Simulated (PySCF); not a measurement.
# Electron correlation in Ti (titanium, neutral)

[Ar] 3d2 4s2, high-spin 3F determinant. All numbers are calculated (PySCF 2.14, the non-relativistic Hamiltonian (point nucleus), in aug-cc-pwCVTZ (10s9p7d4f3g, 127 functions)). Frozen: [Ne]; 12 electrons correlated.

| level | correlation energy (mhartree) |
| --- | --- |
| CCSD | -401.99 |
| (T) | -13.61 |
| CCSD(T) | -415.60 |

Diagnostics: T1 = 0.022, D1 = 0.0837, largest double amplitude 0.056.

Cost of the coupled-cluster step: 260 s of wall time on 1 thread of Neoverse-V1 (shared host), for 12 correlated electrons.

Iterations:

```
CC2 = 0
CCSD nocc = (np.int64(7), np.int64(5)), nmo = (122, 122)
frozen orbitals [[0, 1, 2, 3, 4], [0, 1, 2, 3, 4]]
max_cycle = 100
direct = 0
conv_tol = 1e-08
conv_tol_normt = 1e-06
diis_space = 8
diis_start_cycle = 0
Init t2, MP2 energy = -0.378951173694946
Init E_corr(UCCSD) = -0.378951173714249
cycle = 1  E_corr(UCCSD) = -0.39197565578772  dE = -0.0130244821  norm(t1,t2) = 0.0818288
cycle = 2  E_corr(UCCSD) = -0.399254438944613  dE = -0.00727878316  norm(t1,t2) = 0.0300358
cycle = 3  E_corr(UCCSD) = -0.401737790794372  dE = -0.00248335185  norm(t1,t2) = 0.0158321
cycle = 4  E_corr(UCCSD) = -0.402099900180833  dE = -0.000362109386  norm(t1,t2) = 0.00293048
cycle = 5  E_corr(UCCSD) = -0.401939242200874  dE = 0.00016065798  norm(t1,t2) = 0.00136245
cycle = 6  E_corr(UCCSD) = -0.401981263906022  dE = -4.20217051e-05  norm(t1,t2) = 0.000449764
cycle = 7  E_corr(UCCSD) = -0.401994555066006  dE = -1.329116e-05  norm(t1,t2) = 0.000209628
cycle = 8  E_corr(UCCSD) = -0.401987924154057  dE = 6.63091195e-06  norm(t1,t2) = 8.89586e-05
cycle = 9  E_corr(UCCSD) = -0.401987883544091  dE = 4.06099667e-08  norm(t1,t2) = 2.36321e-05
cycle = 10  E_corr(UCCSD) = -0.401988084307696  dE = -2.00763606e-07  norm(t1,t2) = 8.41067e-06
cycle = 11  E_corr(UCCSD) = -0.401988310124103  dE = -2.25816407e-07  norm(t1,t2) = 3.43431e-06
cycle = 12  E_corr(UCCSD) = -0.401988183056449  dE = 1.27067654e-07  norm(t1,t2) = 1.64193e-06
cycle = 13  E_corr(UCCSD) = -0.401988209560339  dE = -2.65038899e-08  norm(t1,t2) = 6.64759e-07
cycle = 14  E_corr(UCCSD) = -0.40198822991318  dE = -2.03528404e-08  norm(t1,t2) = 2.16383e-07
cycle = 15  E_corr(UCCSD) = -0.4019882325373  dE = -2.62412081e-09  norm(t1,t2) = 8.98922e-08
UCCSD converged
E(UCCSD) = -848.8159779982186  E_corr = -0.4019882325373004
UCCSD(T) correction = -0.013610759563053
```
